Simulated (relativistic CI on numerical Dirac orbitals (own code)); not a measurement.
**Radial parameters of Ra52+**

Calculated at this level of theory: Dirac-Coulomb-Breit CI, KLI orbitals optimised for each configuration, model QED (radiative potential, 1s self-energy scaled to tabulated hydrogen-like ionisation energies), unscaled Slater integrals (own radial code, finite nucleus).

Slater integrals F^k, G^k are unscaled and averaged over j, outside the closed core [Ar] 3d10; ζ comes from projecting the Hamiltonian with its Breit term on Σ l·s of the shell.

- 4s2 4p5 4d: ζ(4p) = 1.2704e+06, F^2(4p,4d) = 309220, G^1(4p,4d) = 379590, G^3(4p,4d) = 244090, ζ(4d) = 157120 cm⁻¹; <r>(4p) = 0.3226, <r^2>(4p) = 0.1182, <r>(4d) = 0.3208, <r^2>(4d) = 0.1178 (bohr units).
- 4s2 4p5 4f: ζ(4p) = 1.2674e+06, F^2(4p,4f) = 315960, G^2(4p,4f) = 236680, G^4(4p,4f) = 177350, ζ(4f) = 31905 cm⁻¹; <r>(4p) = 0.3228, <r^2>(4p) = 0.1183, <r>(4f) = 0.2938, <r^2>(4f) = 0.09719 (bohr units).
- 4s 4p6 4d: G^2(4s,4d) = 305680, ζ(4d) = 157750 cm⁻¹; <r>(4s) = 0.3116, <r^2>(4s) = 0.1094, <r>(4d) = 0.3208, <r^2>(4d) = 0.1178 (bohr units).

Averages of the first 10 configurations, taken without configuration mixing, which lowers the lowest level and can move excited configurations by several eV; other configurations of the list can lie among them:

| Configuration | Parity | States | Average energy above the lowest level (eV) |
| --- | --- | --- | --- |
| 4s2 4p6 | even | 1 | 0.3 |
| 4s2 4p5 4d | odd | 60 | 319.0 |
| 4s2 4p5 4f | even | 84 | 594.8 |
| 4s 4p6 4d | even | 20 | 632.9 |
| 4s 4p6 4f | odd | 28 | 909.0 |
| 4p6 4d 4f | odd | 140 | 1544.7 |
| 4s2 4p5 5s | odd | 12 | 1179.2 |
| 4p6 4d2 | even | 45 | 1271.4 |
| 4p5 4d3 | odd | 720 | 1586.0 |
| 4p5 4d2 4f | even | 3780 | 1856.2 |

Run time: the calculation behind this took 1.7 s of wall time on one thread of AMD EPYC 7R43 (Zen 3). The host was shared, so the time is rough.
